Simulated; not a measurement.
All-electron atom: Ba15+ in [Kr] 4d5. Calculated with a radial shooting solver on a logarithmic mesh with Libxc functionals: scalar-relativistic Kohn-Sham, BLYP, spin-polarised, spherical densities, finite nucleus; open shells are filled with parallel spins first (spin-orbit coupling, left out, can overturn this in heavy ions); Fermi nuclear charge, rms radius 4.8378 fm.

Local quantities along the radius. ELF = 1/(1 + alpha^2) is the electron localisation function; alpha = (tau - tau_W)/tau_unif compares the Pauli kinetic energy density with that of the uniform gas (summed over spins); -r V(r) is the screened charge that the Kohn-Sham potential of spin up presents (atomic units); s = |grad rho|/(2 (3 pi^2)^(1/3) rho^(4/3)) is the reduced gradient. tau is taken from the large components.

| r (bohr) | ELF | alpha | -r V(r) | s |
|---|---|---|---|---|
| 0.00134 | 0.999 | 0.02405 | 55.67 | 0.6998 |
| 0.001523 | 0.999 | 0.02437 | 55.61 | 0.6645 |
| 0.001745 | 0.999 | 0.02487 | 55.55 | 0.6322 |
| 0.001983 | 0.999 | 0.02552 | 55.48 | 0.6065 |
| 0.002272 | 0.999 | 0.02644 | 55.39 | 0.5835 |
| 0.002603 | 0.999 | 0.02764 | 55.30 | 0.5648 |
| 0.002958 | 0.999 | 0.02908 | 55.19 | 0.5507 |
| 0.003389 | 0.999 | 0.03102 | 55.07 | 0.5393 |
| 0.003852 | 0.999 | 0.03332 | 54.93 | 0.5318 |
| 0.004413 | 0.999 | 0.03642 | 54.77 | 0.5272 |
| 0.005016 | 0.998 | 0.04014 | 54.60 | 0.5258 |
| 0.005747 | 0.998 | 0.04523 | 54.39 | 0.5277 |
| 0.006584 | 0.997 | 0.05189 | 54.15 | 0.5330 |
| 0.007483 | 0.996 | 0.06017 | 53.90 | 0.5413 |
| 0.008573 | 0.995 | 0.07199 | 53.60 | 0.5538 |
| 0.009744 | 0.992 | 0.08720 | 53.28 | 0.5693 |
| 0.01116 | 0.988 | 0.1098 | 52.90 | 0.5897 |
| 0.01269 | 0.981 | 0.1401 | 52.50 | 0.6127 |
| 0.01454 | 0.966 | 0.1871 | 52.03 | 0.6406 |
| 0.01665 | 0.938 | 0.2577 | 51.50 | 0.6708 |
| 0.01893 | 0.887 | 0.3572 | 50.95 | 0.6982 |
| 0.02169 | 0.791 | 0.5139 | 50.30 | 0.7202 |
| 0.02465 | 0.657 | 0.7232 | 49.63 | 0.7245 |
| 0.02824 | 0.497 | 1.006 | 48.84 | 0.6973 |
| 0.03209 | 0.381 | 1.275 | 48.03 | 0.6310 |
| 0.03677 | 0.324 | 1.443 | 47.09 | 0.5212 |
| 0.04212 | 0.341 | 1.390 | 46.07 | 0.4020 |
| 0.04788 | 0.420 | 1.176 | 45.04 | 0.3189 |
| 0.05485 | 0.546 | 0.9110 | 43.88 | 0.2830 |
| 0.06234 | 0.660 | 0.7181 | 42.69 | 0.2944 |
| 0.07142 | 0.734 | 0.6018 | 41.34 | 0.3393 |
| 0.08118 | 0.751 | 0.5760 | 39.99 | 0.3987 |
| 0.093 | 0.705 | 0.6462 | 38.48 | 0.4654 |
| 0.1066 | 0.583 | 0.8452 | 36.89 | 0.5128 |
| 0.1211 | 0.431 | 1.149 | 35.33 | 0.5048 |
| 0.1387 | 0.329 | 1.427 | 33.63 | 0.4125 |
| 0.1577 | 0.345 | 1.377 | 32.01 | 0.2889 |
| 0.1807 | 0.476 | 1.049 | 30.30 | 0.2161 |
| 0.2053 | 0.633 | 0.7606 | 28.70 | 0.2336 |
| 0.2352 | 0.741 | 0.5917 | 27.01 | 0.3159 |
| 0.2695 | 0.764 | 0.5557 | 25.39 | 0.4379 |
| 0.3063 | 0.696 | 0.6610 | 23.95 | 0.5747 |
| 0.3509 | 0.479 | 1.043 | 22.52 | 0.6992 |
| 0.3989 | 0.254 | 1.714 | 21.28 | 0.6725 |
| 0.457 | 0.218 | 1.893 | 20.10 | 0.4202 |
| 0.5194 | 0.408 | 1.206 | 19.22 | 0.2492 |
| 0.595 | 0.691 | 0.6693 | 18.36 | 0.2896 |
| 0.6817 | 0.806 | 0.4901 | 17.59 | 0.4484 |
| 0.7748 | 0.811 | 0.4827 | 16.97 | 0.6598 |
| 0.8877 | 0.742 | 0.5897 | 16.46 | 0.9757 |
| 1.009 | 0.589 | 0.8351 | 16.10 | 1.429 |
| 1.156 | 0.335 | 1.409 | 15.81 | 2.227 |
| 1.314 | 0.124 | 2.662 | 15.62 | 3.559 |
| 1.505 | 0.026 | 6.133 | 15.54 | 6.272 |
| 1.724 | 0.003 | 16.88 | 15.58 | 12.07 |
| 1.96 | 0.000 | 52.85 | 15.46 | 24.73 |
| 2.245 | 0.000 | 225.0 | 15.19 | 59.60 |

On this mesh the ELF has minima near r = 0.037, 0.14, 0.46 bohr, which separate the shells, and maxima near 0.081 (0.75), 0.27 (0.76), 0.77 (0.81).

Timing: the run behind this took 0.26 s (wall time) on one thread (processor not recorded).
